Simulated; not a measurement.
Reactions of `N[Si]S`.

Computed with an electronic-structure code on PBE0-D4/def2-TZVP structures; ΔE is electronic, products minus reactants. CCSD(T)/CBS is the MP2 limit (def2-TZVPP, def2-QZVPP) plus CCSD(T) − MP2 in def2-TZVPP, frozen cores. Small cases extrapolate CCSD(T) itself. For Br outer-core shells are correlated without core-valence functions, which leaves a few kJ/mol of doubt a bond. Scalar relativity is left out up to krypton. Each species was taken in one conformer, which may not be the lowest.

Question: Order these by ΔE at CCSD(T)/CBS, lowest first. (Estimate.)
A. `N[Si]S` + `OBN([SiH3])[SiH3]` → `N[Si]N([SiH3])[SiH3]` + `OBS`
B. `N[Si]S` + `CO[Si](O)(O)O[SiH3]` → `[SiH3]O[Si]S` + `CO[Si](N)(O)O`
C. `N[Si]S` + H₂S → `S[Si]S` + NH₃
D. `N[Si]S` + H₂ → `[SiH]S` + NH₃
E. `N[Si]S` + H₂O → `O[Si]S` + NH₃
F. `N[Si]S` + HBr → `N[Si]Br` + H₂S

Answer: F (-36.1 kJ/mol), E (-15.2 kJ/mol), C (+3.5 kJ/mol), B (+35.1 kJ/mol), A (+45.3 kJ/mol), D (+83.8 kJ/mol).

Largest T1 diagnostic: 0.016, for `[SiH]S`.

Extrapolated directly: `N[Si]S` + H₂S → `S[Si]S` + NH₃; `N[Si]S` + H₂ → `[SiH]S` + NH₃; `N[Si]S` + H₂O → `O[Si]S` + NH₃.

Wall-clock times of runs on species here: PBE0-D4/def2-TZVP vibrational analysis (13 runs), 0.15 s to 4.2 min each. They ran on 2 to 4 threads of various AMD EPYC and Arm Neoverse processors (where recorded). Some shared hosts; development build.
